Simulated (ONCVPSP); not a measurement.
**Building the ONCV potential for Np (Z = 93) (PBE, scalar-relativistic).**

Input for ONCVPSP 4.0.1:

```
# ATOM AND REFERENCE CONFIGURATION
# atsym  z   nc   nv     iexc    psfile
  Np 93.00   14    4        4      upf
#
#   n    l    f
    1    0    2.00
    2    0    2.00
    2    1    6.00
    3    0    2.00
    3    1    6.00
    3    2   10.00
    4    0    2.00
    4    1    6.00
    4    2   10.00
    4    3   14.00
    5    0    2.00
    5    1    6.00
    5    2   10.00
    6    0    2.00
    5    3    3.50
    6    1    6.00
    6    2    1.50
    7    0    2.00
#
# PSEUDOPOTENTIAL AND OPTIMIZATION
# lmax
    3
#
#   l,   rc,      ep,       ncon, nbas, qcut
    0    3.30    0.00    5    8    1.60
    1    2.20    0.00    3    8    7.50
    2    2.55    0.00    5    9    3.20
    3    1.60    0.00    4    8   11.40
#
# LOCAL POTENTIAL
# lloc, lpopt,  rc(5),   dvloc0
    4    3    1.40    0.00
#
# VANDERBILT-KLEINMAN-BYLANDER PROJECTORs
# l, nproj, debl
    0    2    3.70
    1    3    0.70
    2    2    0.70
    3    2    3.80
#
# MODEL CORE CHARGE
# icmod, fcfact, rcfact
    3    2.00    1.80
#
# LOG DERIVATIVE ANALYSIS
# epsh1, epsh2, depsh
   -2.00    5.00    0.02
#
# OUTPUT GRID
# rlmax, drl
    6.00    0.01
#
# TEST CONFIGURATIONS
# ncnf
    4
# nvcnf
#   n    l    f
    4
    5    3    4.00
    6    1    6.00
    6    2    1.00
    7    0    2.00
#
    4
    5    3    4.00
    6    1    6.00
    6    2    1.00
    7    0    1.00
#
    4
    5    3    4.00
    6    1    6.00
    6    2    1.00
    7    0    0.00
#
    4
    5    3    3.00
    6    1    6.00
    6    2    0.00
    7    0    0.00
#
```

Command:

```bash
oncvpsp.x < Np.dat > Np.out
```

The program printed (shortened: citation, most of the input echo, consistency checks and plot data are left out):

```
[... start of the log left out ...]
 for l=   0

    Fraction of norm inside rc  0.153037
    Optimizing pswf for qcut=   1.60 a_B^-1,  ecut=   1.28 Ha
    Residual kinetic energy error=  9.47D-01 Ha

    Energy error per electron        Cutoff
         Ha          eV             Ha
         0.01000     0.27211        7.90
         0.00100     0.02721       15.89
         0.00010     0.00272       22.06
         0.00001     0.00027       27.37

WARNING wellstate: negative energy specified for n= 7 l=  1
WARNING scattering state with energy  0.25000000
WARNING will be used for the first projector

   Wellstate for l =  1  n =  7
     eigenvalue =   0.2500
     asymptotic potential =   0.7500
     half-point radius =  4.3795

   Wellstate for l =  1  n =  8
     eigenvalue =   0.9500
     asymptotic potential =   1.4500
     half-point radius =  5.2414

Calculating optimized projector #   1

 for l=   1

    Fraction of norm inside rc  0.797366
    Optimizing pswf for qcut=   7.50 a_B^-1,  ecut=  28.12 Ha
    Residual kinetic energy error=  1.23D-08 Ha
 ERROR pspot:  first pseudo wave function has node,          program will stop
 ERROR pspot: try changing psp parameters for this l
```

The run stopped because the optimised pseudo-wave of the first projector has a node, so the radial equation cannot be inverted for a potential.

The run took about 1 s on one core of a shared server CPU.
